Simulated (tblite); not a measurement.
Species: C₈H₁₃B.
Geometry (GFN2-xTB, Å), atoms numbered from 1 in this order:
```
atom  x, y, z in Å
C1     2.8902    2.1828    0.5766
C2     2.4705    1.1537    0.1066
B3     1.9391   -0.1244   -0.4724
C4     0.4174   -0.5229   -0.1951
C5     0.0368   -1.8689   -0.8241
C6     0.1792   -0.6064    1.3217
C7    -0.4773    0.6094   -0.7787
C8    -1.9413    0.3394   -0.6428
C9    -2.7149    0.8985    0.2698
H10    3.2602    3.0795    0.9844
H11    2.6468   -0.7964   -1.1204
H12    0.7184   -2.6473   -0.4868
H13    0.0912   -1.8172   -1.9098
H14   -0.9726   -2.1612   -0.5402
H15    0.7857   -1.3995    1.7548
H16   -0.8678   -0.8206    1.5300
H17    0.4463    0.3296    1.8070
H18   -0.2286    1.5397   -0.2647
H19   -0.2349    0.7307   -1.8382
H20   -2.3622   -0.3649   -1.3485
H21   -3.7671    0.6790    0.3429
H22   -2.3255    1.6069    0.9832
```

Calculated harmonic vibrations of the isolated species, GFN2-xTB (tblite), most abundant isotopes, no scaling. Errors from tens to a few hundred cm⁻¹ against measured bands are possible. Modes of hydrogen on boron can be 10 to 20 % off. One conformer, not necessarily the lowest. The optimisation stopped once no atom felt more than 0.01 eV/Å.

Lowest wavenumbers of the output (negative numbers stand for imaginary wavenumbers):
```
mode    cm-1
  1     -25.3
  2      50.0
  3      87.8
  4     109.8
  5     162.8
  6     214.5
  7     242.4
  8     246.5
  9     264.8
 10     298.2
```

**Question.** Is this structure a minimum?

**Answer.** Not by this Hessian. 1 mode is imaginary beyond 20i (25i cm⁻¹), so at this level the point lies at or near a first-order saddle. The curvature is small, so loose convergence or finite differences may be the whole cause.

**Question.** Which atoms move in the imaginary mode?

**Answer.** 25i: C1 (terminal alkyne carbon) 24 %, B3 (three-coordinate boron) 23 %, H11 (B–H hydrogen) 17 %. These are shares of the mass-weighted motion.

**Question.** What is the remedy?

**Answer.** Step along that mode in both directions, optimise again with tighter thresholds and repeat the frequencies. The zero-point energy of this point (114.9 kcal/mol) counts the 59 real modes alone, and thermal corrections from it aren't those of a minimum.

The GFN2-xTB harmonic vibrations run behind this (22 atoms in its input) took 1.5 s on one thread of Arm Neoverse N1, with a peak memory of 0.18 GiB. The host was shared with other jobs, which can slow a run.
